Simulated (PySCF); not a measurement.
One of the candidates below gave these computed data.

* 13C NMR: chemical shifts (computed TMS as zero) by class: 168.9 (2 C), 139.9 (2 C), 117.0 (1 C) ppm [GIAO PBE0/pcSseg-1]
* NMR, other nuclei: isotropic shieldings of nuclei other than C and H, by class: -104 (1 N), 299 (2 F) ppm [GIAO PBE0/pcSseg-1]
* Dipole: 0.88 D [PBE0/pcSseg-1]
* Rotational structure: rotational constants A, B, C: 3.882, 1.785, 1.223 GHz [GFN2-xTB]
* 1H NMR: chemical shifts (computed TMS as zero) by class: 8.72 (2 H), 7.39 (1 H) ppm [GIAO PBE0/pcSseg-1]

Gas-phase values; electronic properties from PySCF, density fitting. Levels stand in brackets. Isolated species at its GFN2-xTB geometry, gas phase. NMR classes are plain means over equivalent atoms (diastereotopic ones count apart unless rotation or inversion swaps them), as if these changed places fast.

Question: Which candidate is it?
A. `Fc1cccc(F)n1`
B. `Fc1cncc(F)c1`
C. `C=C/C(F)=C\C#CC#N`
D. `Fc1cccnc1F`

Answer: B. It is `Fc1cncc(F)c1`. Numbering: `[F:1][c:2]1[cH:3][n:4][cH:5][c:6]([F:7])[cH:8]1`. Its formula, C5H3F2N, gives 4 degrees of unsaturation: 1 ring and 3 π bonds in the structure found (Kekulé form). 5 carbons fall into 3 classes; from least to most shielded: aromatic C–F carbon [C2/C6] (168.9 ppm, 2 C), aromatic CH next to a ring nitrogen [C3/C5] (139.9 ppm, 2 C), aromatic CH carbon [C8] (117.0 ppm). Hydrogen classes from least to most shielded: 2 H on 2 like atoms (aromatic CH next to a ring nitrogen), C3/C5 (8.72 ppm), 1 H on an aromatic CH carbon, C8 (7.39 ppm). The other shieldings belong to: -104 ppm, pyridine-type nitrogen [N4]; 299 ppm, aryl fluorine [F1/F7]. The optimised geometry has point group C2v and is an asymmetric top.

The others, at the same levels:
- `Fc1cccc(F)n1` fails: its computed 13C shifts are 172.5 (2 C), 150.3 (1 C), 110.6 (2 C) ppm, 1H shifts are 8.11 (1 H), 6.88 (2 H) ppm and dipole moment is 3.85 D (against 0.88 D).
- `Fc1cccnc1F` fails: it has 5 carbon classes against 3; its computed 13C shifts are 162.1 (1 C), 155.6 (1 C), 148.5 (1 C), 133.7 (1 C), 126.6 (1 C) ppm, 1H shifts are 8.36 (1 H), 7.83 (1 H), 7.28 (1 H) ppm and rotational constant A is 3.267 GHz (against 3.882 GHz).
- `C=C/C(F)=C\C#CC#N` fails: it has 4 hydrogens where the 1H data count 3; its computed 13C shifts are 187.0 (1 C), 133.5 (1 C), 133.2 (1 C), 111.5 (1 C), 94.0 (1 C), 83.7 (1 C), 79.6 (1 C) ppm, 1H shifts are 7.07 (1 H), 6.44 (1 H), 6.16 (1 H), 5.56 (1 H) ppm and rotational constant A is 4.314 GHz (against 3.882 GHz).

Each candidate is one conformer, not necessarily the lowest. Dipoles, sizes and rotational constants follow the conformer. The torsions of the flexible species, by atom-mapped SMILES:
- `[CH2:1]=[CH:2]/[C:3]([F:4])=[CH:5]\[C:6]#[C:7][C:8]#[N:9]`: C1–C2–C3–F4 0°

Timing: 4 timed runs behind this (PBE0/pcSseg-1 NMR shielding; inputs of 11 to 13 atoms) took 16 to 51 s of wall time each, on one thread of Intel Xeon at 2.7 GHz (where recorded). Some hosts were shared, so the times are rough.
